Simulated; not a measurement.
Program: an electronic-structure code.

input.yaml

```yaml
crystal:
  periodic: [false, false, false]
  atoms:
    - { symbol: Al, position_ang: [-0.616, -0.7899, -0.3815] }
    - { symbol: H, position_ang: [-0.4331, 1.1869, -0.6305] }
    - { symbol: O, position_ang: [-0.0771, -1.4799, -1.7592] }
    - { symbol: O, position_ang: [-1.9286, -0.9631, 0.5729] }
    - { symbol: H, position_ang: [1.1504, 0.5071, 1.1046] }
    - { symbol: F, position_ang: [1.0304, -0.6783, 0.9353] }
    - { symbol: H, position_ang: [0.2112, 1.5457, 0.0217] }
    - { symbol: O, position_ang: [1.0943, 1.7637, 0.9212] }
    - { symbol: H, position_ang: [0.2378, -1.9732, -2.4985] }
    - { symbol: H, position_ang: [-2.5791, -1.1229, 1.2362] }
    - { symbol: H, position_ang: [1.9101, 2.0039, 0.4778] }
magnetization:
  spin_polarized: true
basis:
  gaussian: { orbitals: STO-3G }
hamiltonian:
  xc: pbe
md:
  timestep: 0.5
  n_steps: 25
  ensemble: nve
  temperature: 100.0
  initial_velocities: maxwell_boltzmann
  seed: 123104
  temperature_schedule: [{ n_steps: 10, end_temperature: 100.0 }]
```

Launched with:

```bash
$ dft run input.yaml --threads 1 --pin off --max-ram 2048MiB --backend cpu --events-out ev --progress --plain --runs-dir out
```

Q: What happens when this is run?

A: The program refused the input.

```
Error: invalid value for `md.temperature_schedule`: only applies to ensemble: nvt_langevin, nvt_nose_hoover or npt_langevin, whose set-point it moves — drop it or switch ensemble
```

The PBE/STO-3G dynamics run behind this (11 atoms in its input) lasted 0.02 s of wall time on one thread of Arm Neoverse V2. The host was shared, and the program was a development build.
